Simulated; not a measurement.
`C[S][Zn][Br]` + H₂ → `C[S][ZnH]` + HBr at 600 K and 1 bar (hydrogenolysis of a Zn–Br bond).

Computed with an electronic-structure code on PBE0-D4/def2-TZVP structures; ΔE is electronic, products minus reactants. CCSD(T)/CBS is the MP2 limit (def2-TZVPP, def2-QZVPP) plus CCSD(T) − MP2 in def2-TZVPP, frozen cores. This one scheme is used for every species. For Br outer-core shells are correlated without core-valence functions, which leaves a few kJ/mol of doubt a bond. Scalar relativity is left out up to krypton. Each species was taken in one conformer, which may not be the lowest.

```csv
species,CCSD(T)/CBS energy (Eh),H − E (kJ/mol),S (J/(mol·K))
`C[S][Zn][Br]`,-4789.42259,154.6,429.5
H₂,-1.17544,43.9,150.8
`C[S][ZnH]`,-2216.62619,161.9,375.7
HBr,-2573.91920,33.5,219.1
```

H − E and S are ideal-gas, rigid-rotor, harmonic terms from PBE0-D4/def2-TZVP, for one conformer and one mirror image of each species. The MP2-based limit puts H₂ 0.8 mEh under its directly extrapolated value; such offsets cancel only in part. 1 Eh = 2625.50 kJ/mol, R = 8.31446 J/(mol·K).

Question: By hand: ΔE, ΔH, ΔS and ΔG.

Answer: ΔE = (-2216.62619) + (-2573.91920) − (-4789.42259) − (-1.17544) = 0.05264 Eh = 138.2 kJ/mol. Δ(H − E) = 161.9 + 33.5 − 154.6 − 43.9 = -3.1, so ΔH = 135.1 kJ/mol. ΔS = 375.7 + 219.1 − 429.5 − 150.8 = 14.5 J/(mol·K). ΔG = 135.1 − 600 × (14.5)/1000 = 126.4 kJ/mol.

Question: By hand: the equilibrium constant, and the temperature at which ΔG would vanish if ΔH and ΔS stayed fixed.

Answer: log₁₀ K = −ΔG/(RT ln 10) = -11.0. ΔG = 0 at ΔH/ΔS = 9317 K, far beyond where these terms or the molecules hold.

The number of gas molecules stays the same, so ΔS is small and ΔH decides. A doubt of 5 kJ/mol in ΔE shifts log₁₀ K by 0.4 here. Other conformers and mirror images would add mixing entropy, several J/(mol·K) or more a flexible species. These are equilibria of isolated gas molecules and say nothing of rates. Largest T1 diagnostic: 0.014 (customary marks: 0.02 for closed shells, 0.045 for open ones).

Wall times of runs on species here (2 to 7 atoms): CCSD(T)/def2-TZVPP single point (2 runs), 0.1 to 0.89 s each on 2 threads; PBE0-D4/def2-TZVPP single point (4 runs), 0.05 to 2.1 s each on 2 to 4 threads; CCSD(T)/def2-QZVPP single point (2 runs), 0.15 to 6.5 s each on 2 threads; PBE0-D4/def2-TZVP relaxation (4 runs), 0.15 to 27 s each on 2 to 4 threads; PBE0-D4/def2-TZVP vibrational analysis (4 runs), 0.15 to 73 s each on 2 to 4 threads. They ran on various AMD EPYC, Arm Neoverse and Intel Xeon processors (where recorded). Some hosts were shared, so the times are rough. The program was a development build.
